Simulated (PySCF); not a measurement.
Geometry:
| atom | x (Å) | y (Å) | z (Å) |
| --- | --- | --- | --- |
| Hf1 | 0.003 | -0.022 | 0.042 |
| O2 | 0.756 | 1.644 | 0.662 |
| C3 | 1.323 | 2.804 | 1.152 |
| O4 | 1.422 | -1.289 | -0.278 |
| C5 | 2.474 | -2.174 | -0.413 |
| O6 | -1.213 | -0.726 | 1.366 |
| C7 | -2.052 | -1.226 | 2.343 |
| O8 | -0.970 | 0.298 | -1.641 |
| Si9 | -1.770 | 0.600 | -3.052 |
| H10 | 0.877 | 3.091 | 2.121 |
| H11 | 2.411 | 2.685 | 1.304 |
| H12 | 1.173 | 3.646 | 0.452 |
| H13 | 2.708 | -2.352 | -1.478 |
| H14 | 2.238 | -3.150 | 0.047 |
| H15 | 3.389 | -1.787 | 0.071 |
| H16 | -2.938 | -1.712 | 1.896 |
| H17 | -1.536 | -1.979 | 2.966 |
| H18 | -2.410 | -0.424 | 3.013 |
| H19 | -2.284 | 2.005 | -3.073 |
| H20 | -0.857 | 0.414 | -4.223 |
| H21 | -2.931 | -0.331 | -3.207 |

Computed data (PySCF 2.14.0 with density-fitted response routines): PBE0-D3(BJ)/def2-SVP structure, shielding tensors at PBE0/pcSseg-1 (def2-TZVP on Hf) (GIAO). scalar relativity only through the core potential, in vacuum, single conformer, rapidly exchanging positions averaged.

Shifts are taken against calculated references (same method and geometry level): ¹³C (184.41 ppm) and ¹H (31.27 ppm) and ²⁹Si (351.99 ppm) vs TMS; ¹⁷O (334.56 ppm) against H2O.

| atoms | nucleus | count | δ (ppm) |
| --- | --- | --- | --- |
| O8 | ¹⁷O | 1 | 150.0 |
| O2/O4/O6 | ¹⁷O | 3 | ? |
| Si9 | ²⁹Si | 1 | -41.3 |
| H10/H11/H12/H13/H14/H15/H16/H17/H18 | ¹H | 9 | ? |
| C3/C5/C7 | ¹³C | 3 | 59.9 |
| H19/H20/H21 | ¹H | 3 | 4.95 |

Estimate the values marked ?.

## Answers


- H10/H11/H12/H13/H14/H15/H16/H17/H18: 3.94 ppm, hydrogen on a carbon bonded to O
- O2/O4/O6: 144.3 ppm, oxygen bonded to C, Hf

Hf is described by an effective core potential, so it has no shielding of its own here; spin–orbit effects on the atoms bonded to it, which can be large, are absent, and the values of these neighbours are rough. Shifts are as computed, not scaled to solution data. Of 1211 compounds with measured shifts, 218 miss one by over three times the rms of a fit or turn the order of signals round; such compounds aren't used in these exercises. Experimental scales use liquid or dissolved standards, which lie at an offset from isolated H2O (liquid H2O: subtract about 36 ppm).

Run time: the PBE0/pcSseg-1 Hf:def2-TZVP NMR shielding run behind this (21 atoms in its input) took 74 s of wall time on one thread of Arm Neoverse V2, with a peak memory of 1.4 GiB. The host was shared with other jobs.
